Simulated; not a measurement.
Species: methoxy(dimethyl)borane, C3H9BO, charge 0, multiplicity 1. 
Coordinates optimised at B3LYP-D3(BJ)/def2-TZVP:
SMILES: CB(OC)C
```xyz
14

B     -0.4653     0.1366    -0.0361
C     -1.5713     1.2266    -0.2775
C     -0.8174    -1.3736     0.2646
O      0.8287     0.5603    -0.0990
C      1.9354    -0.3093     0.0975
H     -2.2102     0.9419    -1.1206
H     -1.1636     2.2191    -0.4719
H     -2.2408     1.2891     0.5874
H     -0.4065    -1.6934     1.2283
H     -0.3758    -2.0413    -0.4832
H     -1.8912    -1.5613     0.2835
H      2.8425     0.2838    -0.0068
H      1.9157    -0.7560     1.0943
H      1.9469    -1.1097    -0.6458
```
Charge 0, spin multiplicity 1.

Quantity: atomisation energy (electronic, to ground-state atoms), in kcal/mol. Valence correlation only, unless marked. Open shells are spin-unrestricted. Spin-orbit coupling is left out. Non-relativistic. The coupled-cluster limit lacks core correlation, which all-electron functionals hold. Basis-set limits of correlation are two-point, X^-3; Hartree-Fock from the larger set. The bracket is a focal-point correction in the basis named.

```tsv
level	program	atomisation energy (kcal/mol)
SVWN5/def2-TZVPD	unnamed code	[?]
PBE0/6-31G*	unnamed code	1334.9
PBE0/def2-TZVP	unnamed code	1329.8
SCS-MP2/aug-cc-pVDZ	unnamed code	1256.5
RI-MP2/CBS(cc-pVTZ,cc-pVQZ)+[CCSD(T)-MP2]/cc-pVTZ	unnamed code	[?]
```

Q: What belongs in the gaps?

A: 
- SVWN5/def2-TZVPD, atomisation energy (kcal/mol): 1505.6
- RI-MP2/CBS(cc-pVTZ,cc-pVQZ)+[CCSD(T)-MP2]/cc-pVTZ, atomisation energy (kcal/mol): 1328.7
